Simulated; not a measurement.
Results of a calculation; reference values are marked as such.
Cf II, configuration [Xe] 4f14 5d10 5f10 6s1 6p6 7s1 6f1 (not the ground configuration). Level of theory: scalar-relativistic Kohn-Sham, BLYP, spin-polarised, spherical densities, finite nucleus; open shells are filled with parallel spins first (spin-orbit coupling, left out, can overturn this in heavy ions); Fermi nuclear charge, rms radius 5.84 fm (estimated from 0.836 A^(1/3) + 0.57 fm) (a radial shooting solver on a logarithmic mesh with Libxc functionals).

Normalised radial functions P(r) = r R(r), r in bohr:

| r | 6s up | 6p down | 5f up |
|---|---|---|---|
| 0.00102 | 0.0852 | 0.0029 | 0.0000 |
| 0.001438 | 0.1028 | 0.0050 | 0.0000 |
| 0.002029 | 0.1208 | 0.0085 | 0.0000 |
| 0.002862 | 0.1367 | 0.0145 | 0.0000 |
| 0.004037 | 0.1457 | 0.0243 | 0.0000 |
| 0.005694 | 0.1405 | 0.0400 | 0.0000 |
| 0.008032 | 0.1113 | 0.0639 | 0.0001 |
| 0.01133 | 0.0489 | 0.0972 | 0.0003 |
| 0.01598 | -0.0474 | 0.1367 | 0.0011 |
| 0.02254 | -0.1552 | 0.1690 | 0.0034 |
| 0.0318 | -0.2152 | 0.1647 | 0.0106 |
| 0.04486 | -0.1452 | 0.0854 | 0.0307 |
| 0.06327 | 0.0776 | -0.0758 | 0.0799 |
| 0.08925 | 0.2887 | -0.2246 | 0.1815 |
| 0.1259 | 0.1806 | -0.1695 | 0.3425 |
| 0.1776 | -0.2510 | 0.1384 | 0.4986 |
| 0.2505 | -0.3782 | 0.3297 | 0.4819 |
| 0.3534 | 0.1970 | -0.0012 | 0.1337 |
| 0.4984 | 0.5948 | -0.4607 | -0.4585 |
| 0.7031 | -0.0614 | -0.2336 | -0.9269 |
| 0.9918 | -0.9413 | 0.5261 | -0.9838 |
| 1.399 | -0.9721 | 0.9271 | -0.7211 |
| 1.973 | -0.4607 | 0.7057 | -0.3930 |
| 2.784 | -0.1069 | 0.2965 | -0.1598 |
| 3.926 | -0.0106 | 0.0654 | -0.0448 |
| 5.539 | -0.0003 | 0.0062 | -0.0073 |
| 7.813 | 0.0000 | 0.0002 | -0.0006 |
| 11.02 | 0.0000 | 0.0000 | 0.0000 |
| 15.54 | 0.0000 | 0.0000 | 0.0000 |
| 21.93 | 0.0000 | 0.0000 | 0.0000 |

6s up: eigenvalue -72.871 eV, 5 radial nodes at r = 0.0137, 0.0571, 0.147, 0.322, 0.689 bohr, <r> = 1.29 bohr, 90 % of the charge inside 1.83 bohr. 6p down: eigenvalue -37.526 eV, 4 radial nodes at r = 0.0546, 0.155, 0.353, 0.787 bohr, <r> = 1.63 bohr, 90 % of the charge inside 2.35 bohr. 5f up: eigenvalue -20.829 eV, 1 radial node at r = 0.385 bohr, <r> = 1.14 bohr, 90 % of the charge inside 1.81 bohr.

The run behind this needed 0.42 s on one thread (processor not recorded).
